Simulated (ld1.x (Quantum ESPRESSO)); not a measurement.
Sm RRKJ: all-electron and pseudo phase curves

ld1.x (Quantum ESPRESSO) 7.5 input, shortened:

```
&input
   title='Sm', zed=62., rel=1, dft='PBE', iswitch=3,
   config='[Xe] 4f5 5d1 6s2 6p0'
 /
 &inputp
   pseudotype=2, tm=.false., lloc=1,
   nlcc=.true.
 /
3
5S  1  0   2.00   0.00  2.05  2.05  0.0
5D  3  2   1.00   0.00  2.60  2.60  0.0
5P  2  1   6.00   0.00  2.65  2.65  0.0
 &test
   configts(1)='5s2 5p6 5d1 6s2 6p0'
 /
```

Occupied shells without a wave of their own: 6s. They enter only through the test configuration that unscreens the potential, and ld1.x also counts them in the model core charge.

The phase is arctan(r·u′/u) with u = r·R(r), unwrapped; energies in Ry, scanned from -5 to 5 Ry. A pole is an energy at which the radial function vanishes at the test radius. The pseudo phase is shifted by a multiple of π to meet the all-electron one at the reference energy, and phase errors are pseudo minus all-electron; the curves can meet again beyond the range given. Levels narrower than the energy grid can be missing from the lists of poles.

```tsv
channel	radius (bohr)	reference energy (Ry)	poles, all-electron	poles, pseudo	unbroken range about the reference energy with phases within 0.05 rad	phase error 1 Ry above the reference energy (rad)
s	2.91	-3.43	-3.37, 2.76	-3.37, 2.99	below 4.6	-0.002
p	2.91	-1.91	-1.72, 4.09	-1.73, 3.22	below 0.0	-0.009
d	2.91	-0.20	0.61	0.61	below 2.5	-0.002
```

Note: ghost state, extra bound levels that the all-electron valence spectrum of the same l lacks: s at -3740.5 eV. A true bound ghost makes a file unfit for plane-wave use. ld1.x takes every shell without a wave as core, so the model core holds the 6s electrons as well and exchange and correlation see them twice. This cancels in the reference configuration, but the file is broken for other ones, and its errors say nothing about a proper core correction.

Phases in the s channel:

```json
{"E (Ry)": "-5.00", "all-electron": "1.391", "pseudo": "1.391"}
{"E (Ry)": "-4.48", "all-electron": "1.371", "pseudo": "1.371"}
{"E (Ry)": "-3.96", "all-electron": "1.329", "pseudo": "1.329"}
{"E (Ry)": "-3.44", "all-electron": "-1.318", "pseudo": "-1.318"}
{"E (Ry)": "-2.92", "all-electron": "-1.749", "pseudo": "-1.750"}
{"E (Ry)": "-2.40", "all-electron": "-1.799", "pseudo": "-1.801"}
{"E (Ry)": "-1.88", "all-electron": "-1.848", "pseudo": "-1.851"}
{"E (Ry)": "-1.36", "all-electron": "-1.919", "pseudo": "-1.923"}
{"E (Ry)": "-0.84", "all-electron": "-2.048", "pseudo": "-2.056"}
{"E (Ry)": "-0.32", "all-electron": "-2.367", "pseudo": "-2.385"}
{"E (Ry)": "0.20", "all-electron": "-3.350", "pseudo": "-3.367"}
{"E (Ry)": "0.72", "all-electron": "-4.209", "pseudo": "-4.200"}
{"E (Ry)": "1.24", "all-electron": "-4.482", "pseudo": "-4.470"}
{"E (Ry)": "1.76", "all-electron": "-4.600", "pseudo": "-4.587"}
{"E (Ry)": "2.28", "all-electron": "-4.668", "pseudo": "-4.653"}
{"E (Ry)": "2.80", "all-electron": "-4.716", "pseudo": "-4.699"}
{"E (Ry)": "3.32", "all-electron": "-4.756", "pseudo": "-4.734"}
{"E (Ry)": "3.84", "all-electron": "-4.794", "pseudo": "-4.766"}
{"E (Ry)": "4.36", "all-electron": "-4.836", "pseudo": "-4.796"}
{"E (Ry)": "4.88", "all-electron": "-4.891", "pseudo": "-4.830"}
```

Run time: the calculation behind this needed 2.8 s of wall time on one thread (processor not recorded).
